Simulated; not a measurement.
Reaction (formal exchange of groups at a B–N bond): `BN(C)CC` + `C[CH2][GeH2][Cl]` → `B[CH2][GeH2][Cl]` + `CCN(C)C`

Program: an electronic-structure code. Geometries: PBE0-D4/def2-TZVP. ΔE: electronic, gas phase. CCSD(T)/CBS is the MP2 limit (def2-TZVPP, def2-QZVPP) plus CCSD(T) − MP2 in def2-TZVPP, frozen cores. For Ge outer-core shells are correlated without core-valence functions, which leaves a few kJ/mol of doubt a bond. Scalar relativity is left out up to krypton. One conformer a species, not always the lowest.

```csv
species,CCSD(T)/CBS(def2) energy (Eh)
`BN(C)CC`,-199.69839
`C[CH2][GeH2][Cl]`,-2616.25437
`B[CH2][GeH2][Cl]`,-2602.37417
`CCN(C)C`,-213.52063
```

**Question.** Work out ΔE.

**Answer.** ΔE = (-2602.37417) + (-213.52063) − (-199.69839) − (-2616.25437) = 0.05796 Eh = +36.4 kcal/mol.

Largest T1 diagnostic among the species: 0.012.

At CCSD(T), def2-SVP lies +2.3 kcal/mol from the extrapolated value and def2-TZVPP −0.3 kcal/mol. From BLYP to BHLYP (50 % exact exchange), in def2-TZVPP and without D4, ΔE moves by −0.7 kcal/mol. In def2-TZVPP, CCSD(T) changes the Hartree–Fock value by +2.2 kcal/mol (the triples alone add +0.3 kcal/mol) and MP2 changes it by +2.3 kcal/mol.

Wall-clock times of runs on species here: PBE0-D4/def2-TZVP vibrational analysis (4 runs), 2.3 to 17 min each. They ran on 2 to 4 threads of Intel Xeon at 2.5 GHz (where recorded), plus one NVIDIA H100 GPU for one of the runs. Some shared hosts and GPUs; development build.
